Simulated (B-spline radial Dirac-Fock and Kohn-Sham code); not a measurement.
**Subshell photoionisation cross sections of Th⁺ against photon energy**

System: the Th⁺ ion, configuration [Rn] 6d1 7s2.

Level of theory: independent-particle photoionisation in a Dirac-Hartree-Slater potential with a Latter tail, all multipoles, thresholds from Dirac-Fock ΔSCF; a radial B-spline solver. Values are in kb per electron; a dash marks an energy below the computed threshold. Values for outer subshells far above threshold carry numerical ripple of a few per cent.

```tsv
hν (eV)	3p1/2	4s	4p3/2	4d5/2	5d5/2
200	–	–	–	–	42.0
348	–	–	–	–	23.9
887	–	–	–	61.5	14.8
1000	–	–	41.3	58.0	12.8
1690	–	12.1	22.4	31.3	5.78
2000	–	9.93	17.7	23.6	4.25
7810	5.65	1.22	1.47	0.919	0.168
9251.7	4.25	0.902	1.02	0.560	0.103
12000	2.61	0.553	0.563	0.252	0.0464
15000	1.66	0.360	0.329	0.123	0.0229
80000	0.0265	0.0101	0.00335	0.000298	5.78e-05
91000	0.0186	0.00746	0.00227	0.000182	3.54e-05
```

At 91000 eV the multipoles beyond E1 give 25.0 % of 3p1/2, 9.4 % of 4s, 29.4 % of 4p3/2, 51.1 % of 4d5/2, 51.0 % of 5d5/2.
